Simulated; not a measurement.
Values are calculated unless marked as measured or tabulated.
Species: Md36+. Configuration: [Kr] 4d10 4f14 5s2 5p3 (the NIST ground configuration). Code: a radial shooting solver on a logarithmic mesh with Libxc functionals. Model: scalar-relativistic Kohn-Sham, exchange-only LDA, spin-polarised, spherical densities, point nucleus; open shells are filled with parallel spins first (spin-orbit coupling, left out, can overturn this in heavy ions).

Normalised radial functions P(r) = r R(r), r in bohr:

r            5s up
0.0004969   0.1543
0.0006419   0.1799
0.0008358   0.2094
0.00108     0.2406
0.001406    0.2747
0.001816    0.3078
0.002346    0.3383
0.003055    0.3625
0.003946    0.3727
0.005097    0.3616
0.006637    0.3172
0.008573    0.2318
0.01116     0.0927
0.01442    -0.0887
0.01863    -0.2936
0.02426    -0.4764
0.03133    -0.5446
0.04047    -0.4188
0.0527     -0.0510
0.06808     0.4301
0.08864     0.7549
0.1145      0.5661
0.1479     -0.1659
0.1926     -0.9484
0.2488     -0.9214
0.324       0.1504
0.4185      1.3686
0.5406      1.7117
0.7039      1.0878
0.9093      0.3776
1.175       0.0652
1.529       0.0044

5s up: eigenvalue -1491.4 eV, 4 radial nodes at r = 0.0128, 0.0542, 0.141, 0.315 bohr, <r> = 0.518 bohr, 90 % of the charge inside 0.721 bohr.

Timing: the run behind this took 0.25 s of wall time on one thread (processor not recorded).
